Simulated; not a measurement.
Ionisation ladder of einsteinium, from Es LXXXII to Es XCI. Each ion is in the ground configuration listed by NIST, and IE = E(next ion) - E(this ion). Method: scalar-relativistic Kohn-Sham, PBE, spin-unpolarised, spherical densities, finite nucleus; Fermi nuclear charge, rms radius 5.85 fm (estimated from 0.836 A^(1/3) + 0.57 fm); computed with a radial shooting solver on a logarithmic mesh with Libxc functionals.

species,configuration,E (hartree),"IE, Delta-SCF (eV)",<r> HOMO (bohr),"IE, NIST (eV)",kind,error (eV)
Es LXXXII,[Ar],-25314.9930,11959.3,0.129,11570,theory,+389.3
Es LXXXIII,[Ne] 3s2 3p5,-24875.4971,12141.5,0.128,11740,theory,+401.5
Es LXXXIV,[Ne] 3s2 3p4,-24429.3052,12324.0,0.128,11930,theory,+394.0
Es LXXXV,[Ne] 3s2 3p3,-23976.4052,12506.7,0.127,12110,theory,+396.7
Es LXXXVI,[Ne] 3s2 3p2,-23516.7921,12689.2,0.127,13810,theory,-1120.8
Es LXXXVII,[Ne] 3s2 3p1,-23050.4713,12871.2,0.127,14030,theory,-1158.8
Es LXXXVIII,[Ne] 3s2,-22577.4630,14525.3,0.123,14460,theory,+65.3
Es LXXXIX,[Ne] 3s1,-22043.6672,14710.1,0.123,14700,theory,+10.1
Es XC,[Ne],-21503.0811,31101,0.0479,29700,theory,+1401.3
Es XCI,[He] 2s2 2p5,-20360.1301,31598,0.0476,30100,theory,+1497.5

Reference values: NIST Atomic Spectra Database (exp. = measured, semi-emp. = semi-empirical, theory = theoretical value adopted there). The ionisation energy per charge of the ion left behind rises most, in proportion, at Es XC ([Ne]), from 165.28 to 345.57 eV. Spin polarisation and multiplet splitting are left out, so open shells lie too high by an amount that depends on their filling. Spin-orbit splitting is averaged out at the scalar-relativistic level.

Beside tabulated values, note that spin-unpolarised runs miss the spin-polarisation part of the exchange energy of open shells, and scalar-relativistic runs lack spin-orbit coupling.

Cost: 11 timed runs behind this took 0.06 to 5.3 s of wall time each (median 0.08 s), on one thread (processor not recorded).
